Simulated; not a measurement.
Geometry (Å), basis def2-TZVPD:
```xyz
3

Na     0.00000     0.00000    -0.91722
O      0.00000     0.00000     1.01503
H      0.00000     0.00000     1.96921
```

Output of a run of the program:

```
WARN dft: RAYON_NUM_THREADS=1 ignored (pool sized by the plan → 1); use --threads N
Functional definition: r2SCAN
integrals: 0.02 GiB planned
553 factors; their error is unknown
mean field: 0.25 GiB planned
mean field evaluation 1: about -6473.5171 eV, gradient 2.3e1 eV
mean field evaluation 2: about -6471.4387 eV, gradient 3.3e1 eV
mean field evaluation 4: about -6475.3361 eV, gradient 2.6e-1 eV
mean field evaluation 8: about -6475.3246 eV, gradient 1.5e-1 eV
mean field evaluation 16: about -6475.3246 eV, gradient 4.6e-5 eV
mean field -6475.32460998 eV, -237.9637902840 hartree, gradient 4.6e-5 eV, S^2 2.003333; 0 other end points of the search recorded, 0 dependent functions left out
reference -6475.32465455 eV, -237.9637919220 hartree; 11, 9 occupied and 73, 75 virtual orbitals, 553 factors
Total energy: -6475.32465455 eV, -237.9637919220 hartree
```

Q: Write an input that produces this run.

A: The 11 and 9 occupied orbitals and S^2 near 2 mark triplet NaOH, an excited spin state (the ground state is a closed-shell singlet). Several inputs could match; the one computed here: 
Input:
```yaml
crystal:
  periodic: [false, false, false]
  atoms:
    - {symbol: Na, position_ang: [-0.00000000, -0.00000000, -0.91722285]}
    - {symbol: O, position_ang: [0.00000000, 0.00000000, 1.01503037]}
    - {symbol: H, position_ang: [0.00000000, 0.00000000, 1.96920848]}
basis:
  gaussian:
    orbitals: def2-TZVPD
hamiltonian:
  xc: {name: r2SCAN}
magnetization: {spin_polarized: true, initial_magnetization: 2}
```
